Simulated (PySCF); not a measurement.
CH₅AlCl₂S (SMILES S.[CH3][Al]([Cl])[Cl]), singlet, at the geometry of the source list.

Input for PySCF:
```python
from pyscf import gto, scf, mcscf
import numpy

mol = gto.Mole()
mol.atom = '''
    Al    0.984800   -0.198500    0.052700
    Cl    2.123600   -1.249300   -1.278800
    Cl    1.237000   -0.645600    2.046900
    C     0.079100    1.508400   -0.425200
    H    -0.653200    1.814300    0.324800
    H    -0.442000    1.451400   -1.383800
    H     0.777100    2.340500   -0.516700
    S    -1.319000   -1.632000   -0.217800
    H    -0.879200   -2.507000    0.682200
    H    -1.908100   -0.882200    0.715600
'''
mol.basis = 'sto-3g'
mol.charge = 0
mol.spin = 0
mol.verbose = 4
mol.build()

mf = scf.RHF(mol)
mf.kernel()
mc = mcscf.CASSCF(mf, 5, 4)
mc.fix_spin_(ss=0.0)
mc.kernel()
occ = numpy.linalg.eigvalsh(mc.fcisolver.make_rdm1(mc.ci, mc.ncas, mc.nelecas))[::-1]
ss = mc.fcisolver.spin_square(mc.ci, mc.ncas, mc.nelecas)[0]
print('natural occupations', occ.round(4), ' <S^2>', round(ss, 4))
```

Q: Give the SCF-reference Mulliken (on the basis functions themselves) charges in atom order at the level CASSCF(4,5)/STO-3G (PySCF).

A: Al1 1.13, Cl2 -0.49, Cl3 -0.51, C4 -0.40, H5 0.04, H6 0.04, H7 0.04, S8 0.12, H9 0.02, H10 0.01

Q: What is the computed total energy (CASSCF(4,5)/STO-3G)?

A: -1581.910035 Ha

Q: Predict the natural occupations of the active orbitals from CASSCF(4,5)/STO-3G.

A: 1.98, 1.97, 0.03, 0.02, 0.00

Q: Estimate the SCF-reference dipole moment that CASSCF(4,5)/STO-3G returns for this input.

A: 3.91 D

Q: Estimate the SCF-reference HOMO-LUMO gap that CASSCF(4,5)/STO-3G returns for this input.

A: 17.82 eV
